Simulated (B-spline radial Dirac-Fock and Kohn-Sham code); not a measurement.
# Magnetic form factor of the 4d shell of Po⁴⁶⁺

System: the Po⁴⁶⁺ ion, [Kr] 4d2.

The run's input, task.json:

```json
{"items": [{
  "Z": 84,
  "q": 46,
  "cfg": [[1, 0, 2], [2, 0, 2], [2, 1, 6], [3, 0, 2], [3, 1, 6], [3, 2, 10], [4, 0, 2], [4, 1, 6], [4, 2, 2]],
  "A": 209,
  "rrms": 5.5628,
  "do": ["scatter"],
  "s": [0.0, 0.05, 0.1, 0.15, 0.2, 0.25, 0.3, 0.35, 0.4, 0.45, 0.5, 0.6, 0.7, 0.8, 0.9, 1.0, 1.1, 1.2, 1.4, 1.6, 1.8, 2.0, 2.5, 3.0, 3.5, 4.0, 5.0, 6.0],
  "pz": [0, 0.1, 0.2, 0.3, 0.4, 0.5, 0.6, 0.8, 1.0, 1.2, 1.4, 1.6, 1.8, 2.0, 2.5, 3.0, 4.0, 5.0, 7.0, 10.0, 15.0, 20.0, 30.0, 40.0, 60.0, 100.0],
  "hv_scatter": [1000, 2000, 5000, 8047.8, 10000, 17479.3, 500000, 1000000]
}]}
```

Run with: `python xray_run.py task.json out`

Method: relativistic Hartree-Fock (Dirac-Fock) wave functions, averaged over the configuration. Computed with a radial B-spline solver. ⟨j_K⟩ is the integral of the 4d radial density with the spherical Bessel function j_K(4πsr), s = sin θ/λ.

```
s (Å⁻¹)    ⟨j0⟩    ⟨j2⟩    ⟨j4⟩
      0  1.0000  0.0000  0.0000
   0.05  0.9975  0.0010  0.0000
    0.1  0.9899  0.0040  0.0000
   0.15  0.9773  0.0090  0.0000
    0.2  0.9600  0.0159  0.0001
   0.25  0.9381  0.0245  0.0002
    0.3  0.9119  0.0346  0.0004
   0.35  0.8818  0.0462  0.0008
    0.4  0.8481  0.0589  0.0014
   0.45  0.8113  0.0726  0.0021
    0.5  0.7717  0.0869  0.0032
    0.6  0.6865  0.1168  0.0062
    0.7  0.5962  0.1464  0.0107
    0.8  0.5046  0.1739  0.0169
    0.9  0.4152  0.1976  0.0248
      1  0.3309  0.2163  0.0343
    1.1  0.2543  0.2291  0.0452
    1.2  0.1870  0.2357  0.0570
    1.4  0.0836  0.2303  0.0816
    1.6  0.0218  0.2044  0.1040
```

Radial moments of the shell: ⟨r²⟩ = 0.1382, ⟨r⁴⟩ = 0.02781, ⟨r⁶⟩ = 0.007310 in powers of bohr.
